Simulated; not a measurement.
Input file for Ga2(mu-Cl)2(H)4 (Cl₂Ga₂H₄), SMILES [Cl][GaH2].[Cl][GaH2] (of the two monomers; the molecule is their bridged dimer), neutral, multiplicity 1, PBE-D3(BJ)/def2-SVP.

Input:
```yaml
crystal:
  periodic: [false, false, false]
  atoms:
    - {symbol: Ga, position_ang: [-0.00000000, -1.70601522, 0.00268084]}
    - {symbol: Ga, position_ang: [0.00000000, 1.70601522, 0.00268084]}
    - {symbol: Cl, position_ang: [-1.68963607, 0.00000000, -0.00556848]}
    - {symbol: H, position_ang: [0.00000001, -2.32176269, -1.42563356]}
    - {symbol: H, position_ang: [-0.00000000, -2.30725700, 1.43719170]}
    - {symbol: Cl, position_ang: [1.68963607, -0.00000000, -0.00556848]}
    - {symbol: H, position_ang: [0.00000000, 2.32176269, -1.42563355]}
    - {symbol: H, position_ang: [-0.00000001, 2.30725699, 1.43719171]}
basis:
  gaussian:
    orbitals: def2-SVP
hamiltonian:
  xc: pbe
  dispersion: d3bj
relax: {f_tol: 0.002, max_steps: 200}
```

It prints:

```
WARN dft: RAYON_NUM_THREADS=1 ignored (pool sized by the plan → 1); use --threads N
Functional definition: PBE
integrals: 0.08 GiB planned
1332 factors; their error is unknown
mean field: 0.37 GiB planned
mean field evaluation 1: about -129819.3654 eV, gradient 4.3e1 eV
mean field evaluation 2: about -129817.8558 eV, gradient 6.0e1 eV
mean field evaluation 4: about -129821.9581 eV, gradient 1.2e0 eV
mean field evaluation 8: about -129821.8964 eV, gradient 1.4e-2 eV
mean field -129821.89643845 eV, -4770.8666976711 hartree, gradient 3.6e-5 eV, S^2 0.000000; 0 other end points of the search recorded, 0 dependent functions left out
the calculation of the forces begins
reference -129821.89648463 eV, -4770.8666993682 hartree; 50, 50 occupied and 70, 70 virtual orbitals, 1332 factors
relax step   1: F+E_penalty+E_count = -129822.11354404 eV  Δ(F+E_penalty+E_count) = +0.000e0 eV  max|allowed force component| = 1.522e-1 eV/Å  Δτ_max = 0.0000 Å  (24 SCF iters, accepted)
these checks for a lower state are left out or cut short: starts, cluster_reference, orbital_swaps, neighbouring_geometries, increment
integrals: 0.08 GiB planned
1332 factors; their error is unknown
mean field: 0.37 GiB planned
mean field evaluation 16: about -129821.9664 eV, gradient 3.1e-3 eV
mean field -129821.89901882 eV, -4770.8667924979 hartree, gradient 3.3e-5 eV, S^2 0.000000; 0 other end points of the search recorded, 0 dependent functions left out
the calculation of the forces begins
reference -129821.89906484 eV, -4770.8667941891 hartree; 50, 50 occupied and 70, 70 virtual orbitals, 1332 factors
relax step   2: F+E_penalty+E_count = -129822.11642182 eV  Δ(F+E_penalty+E_count) = -2.878e-3 eV  max|allowed force component| = 3.383e-2 eV/Å  Δτ_max = 0.0249 Å  (24 SCF iters, accepted)
these checks for a lower state are left out or cut short: starts, cluster_reference, orbital_swaps, neighbouring_geometries, increment
integrals: 0.08 GiB planned
1332 factors; their error is unknown
mean field: 0.37 GiB planned
mean field -129821.89950508 eV, -4770.8668103675 hartree, gradient 3.3e-5 eV, S^2 0.000000; 0 other end points of the search recorded, 0 dependent functions left out
the calculation of the forces begins
reference -129821.89955114 eV, -4770.8668120603 hartree; 50, 50 occupied and 70, 70 virtual orbitals, 1332 factors
relax step   3: F+E_penalty+E_count = -129822.11684883 eV  Δ(F+E_penalty+E_count) = -4.270e-4 eV  max|allowed force component| = 8.233e-3 eV/Å  Δτ_max = 0.0078 Å  (24 SCF iters, accepted)
these checks for a lower state are left out or cut short: starts, cluster_reference, orbital_swaps, neighbouring_geometries, increment
integrals: 0.08 GiB planned
1332 factors; their error is unknown
mean field: 0.37 GiB planned
mean field -129821.89955199 eV, -4770.8668120917 hartree, gradient 2.5e-5 eV, S^2 0.000000; 0 other end points of the search recorded, 0 dependent functions left out
the calculation of the forces begins
reference -129821.89959806 eV, -4770.8668137847 hartree; 50, 50 occupied and 70, 70 virtual orbitals, 1332 factors
relax step   4: F+E_penalty+E_count = -129822.11686097 eV  Δ(F+E_penalty+E_count) = -1.215e-5 eV  max|allowed force component| = 2.065e-3 eV/Å  Δτ_max = 0.0017 Å  (19 SCF iters, accepted)
these checks for a lower state are left out or cut short: starts, cluster_reference, orbital_swaps, neighbouring_geometries, increment
integrals: 0.08 GiB planned
1332 factors; their error is unknown
mean field: 0.37 GiB planned
mean field evaluation 32: about -129821.9670 eV, gradient 3.7e-2 eV
mean field -129821.89954349 eV, -4770.8668117792 hartree, gradient 1.8e-5 eV, S^2 0.000000; 0 other end points of the search recorded, 0 dependent functions left out
the calculation of the forces begins
reference -129821.89958956 eV, -4770.8668134721 hartree; 50, 50 occupied and 70, 70 virtual orbitals, 1332 factors
relax step   5: F+E_penalty+E_count = -129822.11686138 eV  Δ(F+E_penalty+E_count) = -4.012e-7 eV  max|allowed force component| = 1.363e-4 eV/Å  Δτ_max = 0.0002 Å  (17 SCF iters, accepted)
integrals: 0.08 GiB planned
1332 factors; their error is unknown
mean field: 0.37 GiB planned
mean field -129821.89954349 eV, -4770.8668117792 hartree, gradient 1.8e-5 eV, S^2 0.000000; 1 other end points of the search recorded, 0 dependent functions left out
the calculation of the forces begins
reference -129821.89958956 eV, -4770.8668134721 hartree; 50, 50 occupied and 70, 70 virtual orbitals, 1332 factors
Total energy: -129822.11690744 eV, -4770.8747997572 hartree
Atom 0 at     0.000000    -1.692360     0.002703 Å, force     0.000000    -0.000098     0.000040 eV/Å
Atom 1 at    -0.000000     1.692360     0.002703 Å, force     0.000000     0.000098     0.000040 eV/Å
Atom 2 at    -1.697271    -0.000000    -0.005650 Å, force    -0.000136     0.000000    -0.000057 eV/Å
Atom 3 at     0.000000    -2.307479    -1.435336 Å, force    -0.000000    -0.000033    -0.000010 eV/Å
Atom 4 at    -0.000000    -2.292827     1.446953 Å, force    -0.000000     0.000003     0.000027 eV/Å
Atom 5 at     1.697271     0.000000    -0.005650 Å, force     0.000136     0.000000    -0.000057 eV/Å
Atom 6 at     0.000000     2.307479    -1.435336 Å, force    -0.000000     0.000033    -0.000010 eV/Å
Atom 7 at    -0.000000     2.292827     1.446953 Å, force     0.000000    -0.000003     0.000027 eV/Å
Dipole moment:    -0.000000     0.000000     0.001318 e Å
```

Self-consistency was reached.
